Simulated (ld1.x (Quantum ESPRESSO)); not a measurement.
**Building the TM potential for Pr (Z = 59) (LDA (PZ), scalar-relativistic).**

| Quantity | Value |
| --- | --- |
| Element | praseodymium (Pr) |
| Generator | ld1.x (Quantum ESPRESSO) 7.5 |
| Type | norm-conserving Troullier–Martins (Kleinman–Bylander form) |
| Functional | LDA (PZ) |
| Relativity | scalar-relativistic |
| Frozen core | [Kr] 4d10 5s2 |
| Valence charge | 11 |
| Reference configuration | 4f2 5p6 5d1 6s2 6p0 |
| Partial waves | 6s (bound): rc 3.60 bohr; 5p (bound): rc 1.70 bohr; 5d (bound): rc 3.00 bohr; 4f (bound): rc 0.85 bohr |
| Local potential | all-electron potential smoothed inside 3.45 bohr (lloc = -1) |
| Core correction | a·sin(br)/r model core inside 0.90 bohr |

All-electron outer shells of the reference configuration (LDA (PZ), scalar-relativistic, ld1.x):

```tsv
shell	level (eV)	outermost node (bohr)	outermost maximum (bohr)
4d	-116.80	0.30	0.64
5s	-42.30	0.73	1.33
5p	-24.05	0.79	1.51
4f	-6.44	–	0.68
6s	-3.95	1.77	3.61
5d	-3.13	0.90	2.14
6p	-1.41	2.11	4.82
```

Does this generation succeed?

No. ld1.x (Quantum ESPRESSO) 7.5 stopped with "run_pseudo: Errors in PS-KS equation": the pseudo-atom solver did not find the valence states with the expected number of nodes, which is the usual sign of a ghost state.

Timing: the calculation behind this lasted 0.47 s of wall time on one thread (processor not recorded).
